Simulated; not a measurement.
Two isomers of C2H8SSi2: A = `C[SiH]1[SiH2]CS1`, B = `[SiH3][SiH2]CC=S`.

Isolated molecules relaxed with PBE0-D4/def2-TZVP; ΔE leaves out vibrations. CCSD(T)/CBS adds triple-zeta CCSD(T) − MP2 to the extrapolated MP2 energy (def2 sets, frozen cores). Functionals use def2-TZVPP. B3LYP here is the variant with VWN-RPA as its local correlation; programs differ in this. One conformer a species, not always the lowest.

Task: Which is lower in electronic energy at CCSD(T)/CBS, and by how much? (Best estimate.)

Result: the program gave: A, by 36.3 kcal/mol.

Task: Give E(B) − E(A) in kcal/mol with CCSD/def2-TZVPP, PBE-D4, HF/def2-TZVPP, MP2/def2-TZVPP, ωB97M-V, CCSD(T)/def2-TZVPP, B3LYP-D4. (Best estimate.)

Result: Computed: CCSD/def2-TZVPP 34.9, PBE-D4 36.5, HF/def2-TZVPP 32.7, MP2/def2-TZVPP 37.3, ωB97M-V 37.6, CCSD(T)/def2-TZVPP 34.3, B3LYP-D4 33.1. None reverses the order clearly.

Largest T1 diagnostic: 0.016.

In def2-TZVPP, CCSD(T) changes the Hartree–Fock value by +1.7 kcal/mol (the triples alone add −0.5 kcal/mol) and MP2 changes it by +4.6 kcal/mol. From PBE to PBE0 (25 % exact exchange), in def2-TZVPP and without D4, E(B) − E(A) moves by +3.0 kcal/mol.

Wall times of runs on species here (13 atoms): PBE-D4/def2-TZVPP single point (2 runs), 3 to 4.4 s each; CCSD(T)/def2-TZVPP single point (2 runs), 3.5 to 6 min each. They ran on 4 threads of Arm Neoverse V1 or Intel Xeon 6975P-C. The hosts were shared with other jobs. The program was a development build.
